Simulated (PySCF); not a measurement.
Constitutional and geometric isomers with formula CH8Si3. Isolated molecules, 0 K electronic values unless said otherwise. One relaxed conformer stands for each flexible species; it need not be the lowest. Strings in code marks are SMILES.

The vertical ionisation energy (Delta-SCF) from two functionals at the same geometries (PBE0-D3(BJ)/def2-TZVP), both in PySCF: PBE-D3(BJ)/def2-TZVP and ωB97X-D3(BJ)/def2-TZVP. Delta-SCF ions had no search for a lower state. 

```csv
species,PBE-D3(BJ)/def2-TZVP (eV),ωB97X-D3(BJ)/def2-TZVP (eV)
`[SiH2](C=[SiH2])[SiH3]` (Si–C–Si–Si torsion 0°),8.74,8.82
`C1[SiH2][SiH2][SiH2]1`,8.82,9.17
`C[Si](=[SiH2])[SiH3]`,7.45,7.47
`[SiH2]=C([SiH3])[SiH3]`,8.75,8.95
```

Over these rows, drawn at random from the members with no instability flagged (it was tested for open shells, ions and some series alone), PBE minus ωB97X-D3(BJ): mean -0.16 eV, from -0.36 eV to -0.02 eV.
